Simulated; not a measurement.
Correlation energies from several functionals, in hartree. Species: Ga2+ [Ar] 3d10 4s1; Cs+ [Xe]; As [Ar] 3d10 4s2 4p3; Er39+ [Ar] 3d10 4s1; Si2+ [Ne] 3s2. All-electron calculation, non-relativistic Kohn-Sham, exchange-only B88, spin-polarised, spherical densities, point nucleus. Program: a radial shooting solver on a logarithmic mesh with Libxc functionals. Every spin shell is full or empty, so the densities are truly spherical. Functionals are evaluated on that one density, not self-consistently.

functional	Ga2+	Cs+	As	Er39+	Si2+
PW92	-2.6610	-5.2389	-2.9252	-3.5938	-0.96739
PZ	-2.6562	-5.2397	-2.9197	-3.6036	-0.96516
PBE	-1.4018	-2.9468	-1.5559	-1.6678	-0.43240
AM05	-2.4543	-4.8874	-2.7002	-3.3415	-0.87099
TPSS	-1.4036	-2.9487	-1.5584	-1.6698	-0.43715
SCAN	-1.4121	-2.9363	-1.5681	-1.6705	-0.43760
r2SCAN	-1.4205	-2.9554	-1.5793	-1.6788	-0.44137
Tao-Mo	-1.3380	-2.8491	-1.4839	-1.6094	-0.39276

Run times: 5 timed runs behind this took 0.17 to 0.3 s of wall time each (median 0.25 s), on one thread (processor not recorded).
